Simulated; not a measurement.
Values are calculated unless marked as measured or tabulated.
Polarisability of neutral mendelevium, [Rn] 5f13 7s2, at imaginary frequency. Code: a radial shooting solver on a logarithmic mesh with Libxc functionals. Model: non-relativistic Kohn-Sham, exchange-only LDA, spin-polarised, spherical densities, point nucleus; open shells are filled with parallel spins first (spin-orbit coupling, left out, can overturn this in heavy ions); relativity is left out, which matters for an element this heavy. Response by self-consistent Sternheimer equations with the Hartree and adiabatic exchange-only LDA kernel.

w (hartree),alpha1(iw) (bohr^3)
0.00266,233.1
0.0143,228.1
0.0360,204.0
0.0697,152.9
0.118,95.56
0.186,54.49
0.280,31.13
0.413,18.73
0.605,11.90
0.892,7.715
1.35,4.841
2.12,2.798
3.59,1.406
6.94,0.5424
17.5,0.1223

Static values: alpha1 = 233.2 bohr^3 (34.56 angstrom^3; uncoupled 473.1). C6 = 4120, triple-dipole C9 = 693700 atomic units. One-pole (London) frequency 4 C6 / (3 alpha1^2) = 0.101 hartree, against 0.099 for minus the highest occupied eigenvalue. The dipole shielding factor is 0.999, as the force sum rule N/Z = 1.000 demands. Recommended static value: 109 bohr^3 (Schwerdtfeger and Nagle, 2023 table).

The run behind this took 4.8 s on one thread (processor not recorded).
